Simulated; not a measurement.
Calculated with an electronic-structure code (gas phase, PBE0-D4/def2-TZVP geometries, no zero-point term in ΔE). CCSD(T)/CBS is the MP2 limit (def2-TZVPP, def2-QZVPP) plus CCSD(T) − MP2 in def2-TZVPP, frozen cores. This one scheme is used for every species. DFT in def2-TZVPP. B3LYP here is the variant with VWN-RPA as its local correlation; programs differ in this. For Ga outer-core shells are correlated without core-valence functions, which leaves a few kJ/mol of doubt a bond. Scalar relativity is left out up to krypton. One conformer a species, not always the lowest. Close contacts that the SMILES don't draw, and that count in the energies: H···Ga 2.03 Å in `[SiH3]CC[SiH2][SiH2][GaH2]`.

Consider the formal exchange of groups at the Si–N bond: `N[SiH2][GaH2]` + `[SiH3]CC[SiH3]` → `[SiH3]CC[SiH2][SiH2][GaH2]` + NH₃.

`N[SiH2][GaH2]`:

Z-matrix (Å, degrees):
```
Si
Ga 1 2.410
N 1 1.728 2 109.2
H 1 1.502 2 108.3 3 -126.1
H 1 1.491 2 111.5 3 119.0
H 2 1.578 1 121.0 3 17.9
H 2 1.574 1 121.9 3 -163.1
H 3 1.008 1 120.3 2 177.5
H 3 1.007 1 119.3 2 -39.4
```

`[SiH3]CC[SiH3]`:

Cartesian coordinates in Å:
```
Si 1.308 1.788 -0.569
C -0.189 0.715 -0.203
C 0.189 -0.713 0.211
Si -1.308 -1.790 0.564
H 2.104 1.188 -1.675
H 0.906 3.166 -0.964
H 2.178 1.873 0.637
H -0.829 0.701 -1.093
H -0.780 1.200 0.582
H 0.824 -0.698 1.104
H 0.785 -1.195 -0.572
H -2.168 -1.874 -0.648
H -2.115 -1.193 1.665
H -0.906 -3.167 0.961
```

`[SiH3]CC[SiH2][SiH2][GaH2]`:

Cartesian coordinates in Å:
```
Si -0.517 -1.801 -0.672
C 1.150 -1.148 -0.130
C 1.655 0.090 -0.880
Si 0.509 1.598 -0.874
Si -0.504 1.874 1.215
Ga -1.888 -0.068 1.589
H -1.628 -0.845 -0.267
H -0.640 -1.860 -2.152
H -0.843 -3.117 -0.076
H 1.863 -1.975 -0.232
H 1.083 -0.949 0.946
H 1.854 -0.159 -1.928
H 2.614 0.407 -0.458
H 1.286 2.783 -1.336
H -0.588 1.373 -1.863
H -1.282 3.146 1.204
H 0.561 2.006 2.254
H -3.439 -0.044 1.345
H -1.245 -1.312 2.317
```

NH₃:

```xyz
4

N    -0.065   -0.210    0.177
H     0.902    0.077    0.272
H    -0.202   -0.478   -0.790
H    -0.635    0.611    0.341
```

Question: Is it downhill or uphill in electronic energy at CCSD(T)/CBS, and by how much? (An estimate is asked.)

Answer: the program gave: Nearly level: ΔE = +0.5 kJ/mol.

Question: What do these levels give: r2SCAN-D4, B3LYP-D4, B2PLYP, PBE, PBE0, HF/def2-TZVPP, SCS-MP2/def2-TZVPP, CCSD(T)/def2-TZVPP, HF/def2-QZVPP, MP2/def2-QZVPP, HF/CBS(def2), MP2/CBS(def2)? (Best estimate.)

Answer: the program gave: r2SCAN-D4 -6.6, B3LYP-D4 3.5, B2PLYP 22.4, PBE -2.9, PBE0 1.8, HF/def2-TZVPP 64.4, SCS-MP2/def2-TZVPP 18.0, CCSD(T)/def2-TZVPP 1.0, HF/def2-QZVPP 66.6, MP2/def2-QZVPP 4.9, HF/CBS(def2) 66.9, MP2/CBS(def2) 3.9 kJ/mol.

Largest T1 diagnostic among the species: 0.013.

From PBE to PBE0 (25 % exact exchange), in def2-TZVPP and without D4, ΔE moves by +4.7 kJ/mol. In def2-TZVPP, CCSD(T) changes the Hartree–Fock value by −63.4 kJ/mol (the triples alone add −9.5 kJ/mol) and MP2 changes it by −59.9 kJ/mol. The D4 term adds −28.5 kJ/mol with B3LYP and −16.2 kJ/mol with PBE0; it sums over pairs of atoms, weighted by their polarisabilities, and B3LYP, whose exchange is more repulsive, gets the larger term.

Wall-clock times of runs on species here (4 to 19 atoms): PBE0-D4/def2-TZVPP single point (4 runs), 0.46 to 3 s each on 2 to 4 threads, plus one NVIDIA H100 GPU for one of the runs; r2SCAN-D4/def2-TZVPP single point (4 runs), 1.4 to 4.7 s each on 2 to 4 threads, plus one NVIDIA H100 GPU for one of the runs; CCSD(T)/def2-QZVPP single point, 10 s on 2 threads; MP2/def2-QZVPP single point (3 runs), 12 to 23 s each on 2 to 4 threads, plus one NVIDIA H100 GPU for one of the runs; CCSD(T)/def2-TZVPP single point (4 runs), 1.6 s to 2 min each on 2 to 4 threads, plus one NVIDIA H100 GPU for one of the runs; PBE0-D4/def2-TZVP vibrational analysis (2 runs), 7.5 s to 1.8 min each on 2 threads. They ran on various AMD EPYC and Arm Neoverse processors. The hosts and some GPUs were shared, so the times are rough. The program was a development build.
